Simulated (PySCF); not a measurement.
NO, charge -1, triplet, geometry from GFN2-xTB (a state made from the parent by changing its charge; the spin is typed, not shown lowest); B3LYP/aug-cc-pVDZ in PySCF.

The PySCF input:
```python
from pyscf import gto, scf, dft

mol = gto.M(
    atom='''
N    -0.000000   -0.000000   -0.690493
O     0.000000    0.000000    0.604181
''',
    basis='aug-cc-pvdz',
    charge=-1,
    spin=2,
    verbose=4,
)

mf = dft.UKS(mol)
mf.xc = 'b3lyp'
mf.diis = False
mf.damp = 0.3
mf.diis_start_cycle = 200
mf.max_cycle = 150
mf.kernel()
mf.analyze()
```

What the program printed (banner, timings and long lists left out):

```
PySCF version 2.14.0

[INPUT] verbose = 4
[INPUT] num. atoms = 2
[INPUT] num. electrons = 16
[INPUT] charge = -1
[INPUT] spin (= nelec alpha-beta = 2S) = 2
[INPUT] symmetry False subgroup None
[INPUT] Mole.unit = angstrom
[INPUT] Symbol           X                Y                Z      unit          X                Y                Z       unit  Magmom
[...]
nuclear repulsion = 22.8891008945263
number of shells = 16
number of NR pGTOs = 70
number of NR cGTOs = 46
basis = aug-cc-pvdz
ecp = {}

******** <class 'pyscf.dft.uks.UKS'> ********
method = UKS
initial guess = minao
damping factor = 0.3
level_shift factor = 0
DIIS disabled
SCF conv_tol = 1e-09
SCF conv_tol_grad = None
SCF max_cycles = 150
direct_scf = True
direct_scf_tol = 1e-13
number electrons alpha = 9  beta = 7
XC library pyscf.dft.libxc version 7.1.2
    S. Lehtola, C. Steigemann, M. J. T. Oliveira, and M. A. L. Marques,  SoftwareX 7, 1–5 (2018)
XC functionals = b3lyp
    P. J. Stephens, F. J. Devlin, C. F. Chabalowski, and M. J. Frisch,  J. Phys. Chem. 98, 11623 (1994)
radial grids:
    Treutler-Ahlrichs [JCP 102, 346 (1995); DOI:10.1063/1.469408] (M4) radial grids

becke partition: Becke, JCP 88, 2547 (1988); DOI:10.1063/1.454033
pruning grids: <function nwchem_prune>
grids dens level: 3
symmetrized grids: False
atomic radii adjust function: <function treutler_atomic_radii_adjust>
small_rho_cutoff = 0
Set gradient conv threshold to 3.16228e-05
tot grids = 27984
init E= -129.839818153465

cycle= 1 E= -129.842792286271  delta_E= -0.00297  |g|= 0.434  |ddm|= 1.21
cycle= 2 E= -129.772964482155  delta_E= 0.0698  |g|= 0.628  |ddm|= 0.858
cycle= 3 E= -129.631427092815  delta_E= 0.142  |g|= 0.866  |ddm|= 0.857
cycle= 4 E= -129.152150495572  delta_E= 0.479  |g|= 1.37  |ddm|= 1.28
cycle= 5 E= -128.678998574187  delta_E= 0.473  |g|= 1.68  |ddm|= 1.79

cycle= 6 E= -126.366628475281  delta_E= 2.31  |g|=  2.5  |ddm|= 6.48

cycle= 7 E= -124.614269919116  delta_E= 1.75  |g|= 2.82  |ddm|= 6.16

cycle= 8 E= -122.022514571595  delta_E= 2.59  |g|= 3.23  |ddm|= 7.93
cycle= 9 E= -121.769402032181  delta_E= 0.253  |g|= 3.16  |ddm|=  5.2

cycle= 10 E= -120.585150959257  delta_E= 1.18  |g|= 3.47  |ddm|= 5.41
cycle= 11 E= -120.03867900267  delta_E= 0.546  |g|= 3.21  |ddm|= 5.43

cycle= 12 E= -119.800462964548  delta_E= 0.238  |g|= 3.58  |ddm|= 5.58
cycle= 13 E= -119.962392447535  delta_E= -0.162  |g|=  3.2  |ddm|= 5.58

cycle= 14 E= -119.750569438979  delta_E= 0.212  |g|= 3.58  |ddm|= 5.59
cycle= 15 E= -119.929795608234  delta_E= -0.179  |g|= 3.21  |ddm|= 5.59

cycle= 16 E= -119.70839178504  delta_E= 0.221  |g|= 3.59  |ddm|= 5.59
cycle= 17 E= -119.910470046983  delta_E= -0.202  |g|= 3.21  |ddm|= 5.59

cycle= 18 E= -119.681172209769  delta_E= 0.229  |g|=  3.6  |ddm|= 5.59
cycle= 19 E= -119.897553410676  delta_E= -0.216  |g|= 3.22  |ddm|= 5.59

cycle= 20 E= -119.662160687256  delta_E= 0.235  |g|=  3.6  |ddm|= 5.59
cycle= 21 E= -119.888479448039  delta_E= -0.226  |g|= 3.22  |ddm|= 5.59

cycle= 22 E= -119.648555125234  delta_E= 0.24  |g|=  3.6  |ddm|= 5.59
cycle= 23 E= -119.881980768643  delta_E= -0.233  |g|= 3.22  |ddm|= 5.59

cycle= 24 E= -119.638702547138  delta_E= 0.243  |g|=  3.6  |ddm|= 5.59
cycle= 25 E= -119.877276929201  delta_E= -0.239  |g|= 3.22  |ddm|= 5.59

cycle= 26 E= -119.631529601177  delta_E= 0.246  |g|=  3.6  |ddm|= 5.59
cycle= 27 E= -119.873853190259  delta_E= -0.242  |g|= 3.22  |ddm|= 5.59

cycle= 28 E= -119.626288547556  delta_E= 0.248  |g|=  3.6  |ddm|= 5.59
cycle= 29 E= -119.871350902958  delta_E= -0.245  |g|= 3.22  |ddm|= 5.59

cycle= 30 E= -119.622446592067  delta_E= 0.249  |g|= 3.61  |ddm|= 5.59
cycle= 31 E= -119.869515726705  delta_E= -0.247  |g|= 3.22  |ddm|= 5.59

cycle= 32 E= -119.619622209698  delta_E= 0.25  |g|= 3.61  |ddm|= 5.59
cycle= 33 E= -119.868165933443  delta_E= -0.249  |g|= 3.22  |ddm|= 5.59

cycle= 34 E= -119.617540914998  delta_E= 0.251  |g|= 3.61  |ddm|= 5.59
cycle= 35 E= -119.867170814411  delta_E= -0.25  |g|= 3.22  |ddm|= 5.59

[...]

cycle= 138 E= -119.611566021175  delta_E= 0.253  |g|= 3.61  |ddm|=  5.6
cycle= 139 E= -119.86430809328  delta_E= -0.253  |g|= 3.22  |ddm|=  5.6

cycle= 140 E= -119.611565411746  delta_E= 0.253  |g|= 3.61  |ddm|=  5.6
cycle= 141 E= -119.864307741601  delta_E= -0.253  |g|= 3.22  |ddm|=  5.6

cycle= 142 E= -119.611564814921  delta_E= 0.253  |g|= 3.61  |ddm|=  5.6
cycle= 143 E= -119.86430739677  delta_E= -0.253  |g|= 3.22  |ddm|=  5.6

cycle= 144 E= -119.611564230464  delta_E= 0.253  |g|= 3.61  |ddm|=  5.6
cycle= 145 E= -119.864307058673  delta_E= -0.253  |g|= 3.22  |ddm|=  5.6

cycle= 146 E= -119.611563658144  delta_E= 0.253  |g|= 3.61  |ddm|=  5.6
cycle= 147 E= -119.864306727196  delta_E= -0.253  |g|= 3.22  |ddm|=  5.6

cycle= 148 E= -119.611563097736  delta_E= 0.253  |g|= 3.61  |ddm|=  5.6
cycle= 149 E= -119.864306402228  delta_E= -0.253  |g|= 3.22  |ddm|=  5.6

cycle= 150 E= -119.611562549018  delta_E= 0.253  |g|= 3.61  |ddm|=  5.6
SCF not converged.
SCF energy = -119.611562549018 after 150 cycles  <S^2> = 2.0024495  2S+1 = 3.0016326
**** SCF Summaries ****
Total Energy =                        -119.611562549017947
Nuclear Repulsion Energy =              22.889100894526344
One-electron Energy =                 -218.670092148800848
Two-electron Energy =                   76.169428705256550
Two-electron Coulomb Energy =           92.010989072908046
DFT Exchange-Correlation Energy =      -15.841560367651493
**** MO energy ****
                             alpha | beta                alpha | beta
[...]
To work with the spin densities directly, `use mulliken_meta_spin()` only printing them here.

 ** Mulliken spin pop alpha/beta on meta-lowdin orthogonal AOs **
 ** Mulliken Spin Density (per AO)  **
spin_pop of  0 N 1s        0.00000
spin_pop of  0 N 2s        0.03031
spin_pop of  0 N 3s        0.21176
spin_pop of  0 N 4s        0.08280
spin_pop of  0 N 2px       0.02188
spin_pop of  0 N 2py       0.00092
spin_pop of  0 N 2pz      -0.00394
spin_pop of  0 N 3px       0.52998
spin_pop of  0 N 3py       0.03161
spin_pop of  0 N 3pz       0.25239
spin_pop of  0 N 4px       0.25098
spin_pop of  0 N 4py       0.01493
spin_pop of  0 N 4pz       0.08426
spin_pop of  0 N 3dxy      0.00000
spin_pop of  0 N 3dyz      0.00166
spin_pop of  0 N 3dz^2    -0.00156
spin_pop of  0 N 3dxz      0.02861
spin_pop of  0 N 3dx2-y2    0.00001
spin_pop of  0 N 4dxy      0.00000
spin_pop of  0 N 4dyz      0.00271
spin_pop of  0 N 4dz^2     0.00012
spin_pop of  0 N 4dxz      0.04593
spin_pop of  0 N 4dx2-y2    0.00001
spin_pop of  1 O 1s        0.00001
spin_pop of  1 O 2s        0.24097
spin_pop of  1 O 3s        0.00417
spin_pop of  1 O 4s        0.03783
spin_pop of  1 O 2px       0.01996
spin_pop of  1 O 2py       0.00138
spin_pop of  1 O 2pz      -0.00132
spin_pop of  1 O 3px       0.01899
spin_pop of  1 O 3py       0.00083
spin_pop of  1 O 3pz       0.01569
spin_pop of  1 O 4px       0.02399
spin_pop of  1 O 4py       0.00140
spin_pop of  1 O 4pz       0.04566
spin_pop of  1 O 3dxy      0.00000
spin_pop of  1 O 3dyz      0.00003
spin_pop of  1 O 3dz^2     0.00015
spin_pop of  1 O 3dxz      0.00050
spin_pop of  1 O 3dx2-y2    0.00000
spin_pop of  1 O 4dxy      0.00000
spin_pop of  1 O 4dyz      0.00024
spin_pop of  1 O 4dz^2     0.00065
spin_pop of  1 O 4dxz      0.00347
spin_pop of  1 O 4dx2-y2    0.00000
 ** Mulliken Spin Density (per atom)  **
spin density of  0 N =      1.58538
spin density of  1 O =      0.41462
 ** Mulliken pop alpha/beta on meta-lowdin orthogonal AOs **
 ** Mulliken pop       alpha | beta **
In total             9.00000 | 7.00000
 ** Mulliken atomic charges   ( Nelec_alpha | Nelec_beta ) **
charge of  0N =     -4.79610  (     6.69074      5.10536 )
charge of  1O =      3.79610  (     2.30926      1.89464 )

WARN: System has nonzero charge -1; the dipole moment is origin-dependent.
Location of origin: [0. 0. 0.]

Dipole moment(X, Y, Z, Debye): -0.00000, -0.00000, 42.08925
```

Convergence was not reached.
